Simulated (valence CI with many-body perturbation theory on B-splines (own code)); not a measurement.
## E1 line list for Cf91+

Level of theory: configuration interaction combined with many-body perturbation theory (CI+MBPT): five valence electrons over a frozen Dirac-Fock core [He], a basis of 11 s, 11 p, 10 d, 8 f, 5 g, 2 h functions for each j, with the one-electron correlation potential Σ1, the two-electron term Σ2, the three-electron term Σ3, Breit, model QED; selected CI, second order for the rest, scaled by the run's own slope (own B-spline code, finite nucleus).

No measured spectrum was set against this ion. As an estimate, large intervals hold to a few tenths of a per cent, small ones and those within an open d or f shell to about a per cent. Among the levels kept, up to 7700 cm⁻¹ of a level comes from second order outside the variational space, and about a tenth of that is noise between levels of different J, which matters for small intervals.

Lines 151 to 200 of 600 in falling wavelength, among levels below 27896 eV, chosen from the strongest by gf and those to the six lowest levels. Wavelengths and rates use the calculated energies. Electric multipoles are in the length gauge, E1 and E2 with the static RPA response of the core. Weak lines are less certain than strong ones. Lines between different terms over intervals too small for the method are left out, as are lines whose strength nearly cancels. The highest levels of a list are the least certain.

Levels are named by their leading jj configuration (3d3/2^4 stands for four electrons in 3d with j = 3/2), which in mixed levels can hold well under half, so a name can repeat and another be missing. Letters in brackets count levels of one name in rising energy.

```
λ vac (Å)                               Upper                               Lower   A (s⁻¹)  log gf  Branch %
    7.000  (2s^2 2p1/2 2p3/2 3d3/2) J=5/2 [b]      (2s^2 2p1/2 2p3/2 3p1/2) J=5/2  6.33e+12   -0.55       0.1
    6.991  (2s^2 2p1/2 2p3/2 3p3/2) J=1/2 [a]     (2s^2 2p1/2 2p3/2 3s) J=3/2 [a]  4.08e+12   -1.22       9.8
    6.979  (2s 2p1/2^2 2p3/2 3p3/2) J=1/2 [a]     (2s 2p1/2^2 2p3/2 3s) J=3/2 [a]  2.36e+13   -0.46       1.8
    6.975  (2s^2 2p1/2 2p3/2 3d3/2) J=3/2 [b]      (2s^2 2p1/2 2p3/2 3p1/2) J=5/2  4.32e+12   -0.90       0.1
    6.974  (2s 2p1/2^2 2p3/2 3p3/2) J=5/2 [a]     (2s 2p1/2^2 2p3/2 3s) J=3/2 [a]  5.33e+12   -0.63       0.1
    6.974  (2s^2 2p1/2 2p3/2 3p3/2) J=3/2 [a]     (2s^2 2p1/2 2p3/2 3s) J=3/2 [a]  2.83e+12   -1.08       6.6
    6.963  (2s^2 2p1/2 2p3/2 3d3/2) J=5/2 [b]  (2s^2 2p1/2 2p3/2 3p1/2) J=3/2 [a]  1.68e+12   -1.14       0.0
    6.962  (2s 2p1/2^2 2p3/2 3p3/2) J=3/2 [a]         (2s 2p1/2^2 2p3/2 3s) J=5/2  4.03e+12   -0.93       0.3
    6.961  (2s 2p1/2^2 2p3/2 3p3/2) J=3/2 [b]     (2s 2p1/2^2 2p3/2 3s) J=3/2 [b]  1.32e+13   -0.42       1.7
    6.947          (2s^2 2p1/2^2 3p3/2) J=3/2             (2s^2 2p1/2^2 3s) J=1/2  3.01e+13   -0.06      78.5
    6.947  (2s^2 2p1/2 2p3/2 3d5/2) J=7/2 [a]         (2s 2p1/2^2 2p3/2 3s) J=5/2  1.35e+13   -0.11       5.9
    6.938  (2s^2 2p1/2 2p3/2 3d3/2) J=3/2 [b]  (2s^2 2p1/2 2p3/2 3p1/2) J=3/2 [a]  3.66e+12   -0.98       0.1
    6.927  (2s^2 2p1/2 2p3/2 3p3/2) J=3/2 [b]     (2s^2 2p1/2 2p3/2 3s) J=3/2 [b]  7.33e+12   -0.68      19.6
    6.898  (2s^2 2p1/2 2p3/2 3p3/2) J=5/2 [b]     (2s^2 2p1/2 2p3/2 3s) J=3/2 [b]  1.50e+13   -0.19      35.6
    6.895  (2s 2p1/2^2 2p3/2 3p3/2) J=3/2 [b]         (2s 2p1/2^2 2p3/2 3s) J=1/2  1.68e+13   -0.32       2.2
    6.894  (2s^2 2p1/2 2p3/2 3d5/2) J=3/2 [a]         (2s 2p1/2^2 2p3/2 3s) J=5/2  1.93e+12   -1.26       0.1
    6.882  (2s^2 2p1/2 2p3/2 3p3/2) J=3/2 [b]         (2s^2 2p1/2 2p3/2 3s) J=5/2  2.71e+12   -1.11       7.2
    6.878  (2s^2 2p1/2 2p3/2 3d5/2) J=5/2 [b]         (2s 2p1/2^2 2p3/2 3s) J=5/2  8.23e+12   -0.46       0.2
    6.877  (2s^2 2p1/2 2p3/2 3d3/2) J=1/2 [b]  (2s^2 2p1/2 2p3/2 3p1/2) J=3/2 [a]  6.35e+12   -1.05       0.1
    6.877  (2s^2 2p1/2 2p3/2 3p3/2) J=3/2 [b]         (2s^2 2p1/2 2p3/2 3s) J=1/2  1.02e+13   -0.54      27.4
    6.864  (2s 2p1/2^2 2p3/2 3p3/2) J=1/2 [b]         (2s 2p1/2^2 2p3/2 3s) J=1/2  2.41e+13   -0.47       6.6
    6.854  (2s^2 2p1/2 2p3/2 3p3/2) J=5/2 [b]         (2s^2 2p1/2 2p3/2 3s) J=5/2  1.55e+13   -0.18      36.7
    6.821  (2s^2 2p1/2 2p3/2 3p3/2) J=3/2 [b]     (2s^2 2p1/2 2p3/2 3s) J=3/2 [a]  1.13e+13   -0.50      30.2
    6.800  (2s 2p1/2^2 2p3/2 3p3/2) J=5/2 [a]         (2s 2p1/2^2 2p3/2 3s) J=5/2  8.33e+12   -0.46       0.2
    6.766          (2s^2 2p1/2^2 6d3/2) J=3/2          (2s^2 2p1/2^2 5p1/2) J=1/2  1.34e+13   -0.43       4.7
    6.754  (2s^2 2p1/2 2p3/2 3p3/2) J=1/2 [b]     (2s^2 2p1/2 2p3/2 3s) J=3/2 [b]  2.48e+13   -0.47      44.3
    6.707  (2s^2 2p1/2 2p3/2 3p3/2) J=1/2 [b]         (2s^2 2p1/2 2p3/2 3s) J=1/2  8.61e+12   -0.94      15.4
    6.691          (2s^2 2p1/2^2 6p3/2) J=3/2             (2s^2 2p1/2^2 5s) J=1/2  5.54e+12   -0.83       5.6
    6.629  (2s 2p1/2^2 2p3/2 3p3/2) J=5/2 [b]     (2s 2p1/2^2 2p3/2 3s) J=3/2 [a]  3.21e+12   -0.90       0.4
    6.505  (2s 2p1/2^2 2p3/2 3p3/2) J=1/2 [b]     (2s 2p1/2^2 2p3/2 3s) J=3/2 [a]  5.32e+12   -1.17       1.5
    5.406          (2s^2 2p1/2^2 5g9/2) J=9/2  (2s 2p1/2^2 2p3/2 3d5/2) J=7/2 [b]  1.23e+12   -1.27       0.4
    5.266          (2s^2 2p1/2^2 5p1/2) J=1/2  (2s^2 2p1/2 2p3/2 3d5/2) J=3/2 [b]  1.61e+13   -0.87       5.1
    5.233          (2s^2 2p1/2^2 5p1/2) J=1/2          (2s^2 2p1/2^2 4d3/2) J=3/2  2.83e+13   -0.63       9.0
    5.211             (2s^2 2p1/2^2 5s) J=1/2          (2s^2 2p1/2^2 4p3/2) J=3/2  8.58e+13   -0.16      20.2
    4.883          (2s^2 2p1/2^2 5p3/2) J=3/2          (2s^2 2p1/2^2 4d5/2) J=5/2  2.03e+13   -0.54      15.1
    4.855          (2s^2 2p1/2^2 5d3/2) J=3/2          (2s^2 2p1/2^2 4f5/2) J=5/2  4.88e+12   -1.16       1.1
    4.853          (2s^2 2p1/2^2 5d5/2) J=5/2          (2s^2 2p1/2^2 4f7/2) J=7/2  4.64e+12   -1.01       0.4
    4.762          (2s^2 2p1/2^2 5g7/2) J=7/2          (2s^2 2p1/2^2 4f7/2) J=7/2  1.06e+13   -0.54       3.3
    4.732          (2s^2 2p1/2^2 5g7/2) J=7/2  (2s 2p1/2^2 2p3/2 3d3/2) J=5/2 [b]  5.62e+13    0.18      17.6
    4.723          (2s^2 2p1/2^2 5g9/2) J=9/2          (2s^2 2p1/2^2 4f7/2) J=7/2  3.02e+14    1.00      97.1
    4.668          (2s^2 2p1/2^2 5f5/2) J=5/2          (2s^2 2p1/2^2 4d5/2) J=5/2  1.25e+13   -0.61       2.2
    4.616          (2s^2 2p1/2^2 5g7/2) J=7/2          (2s^2 2p1/2^2 4f5/2) J=5/2  2.44e+14    0.80      76.5
    4.605          (2s^2 2p1/2^2 5f7/2) J=7/2          (2s^2 2p1/2^2 4d5/2) J=5/2  1.84e+14    0.67      33.7
    4.475          (2s^2 2p1/2^2 5d3/2) J=3/2          (2s^2 2p1/2^2 4p3/2) J=3/2  1.91e+13   -0.64       4.3
    4.418          (2s^2 2p1/2^2 5f5/2) J=5/2  (2s^2 2p1/2 2p3/2 3d5/2) J=3/2 [b]  6.28e+13    0.04      11.2
    4.395          (2s^2 2p1/2^2 5f5/2) J=5/2          (2s^2 2p1/2^2 4d3/2) J=3/2  1.11e+14    0.28      19.7
    4.345          (2s^2 2p1/2^2 5d5/2) J=5/2          (2s^2 2p1/2^2 4p3/2) J=3/2  9.88e+13    0.22       9.0
    4.068             (2s^2 2p1/2^2 5s) J=1/2          (2s^2 2p1/2^2 4p1/2) J=1/2  2.29e+13   -0.95       5.4
    3.939          (2s^2 2p1/2^2 5p1/2) J=1/2             (2s^2 2p1/2^2 4s) J=1/2  6.93e+13   -0.49      22.0
    3.606          (2s^2 2p1/2^2 5d3/2) J=3/2          (2s^2 2p1/2^2 4p1/2) J=1/2  5.45e+13   -0.37      12.3
```

Cost: the calculation behind this took 2.4 min of wall time on one thread of Arm Neoverse V1. The host was shared, so the time is rough.
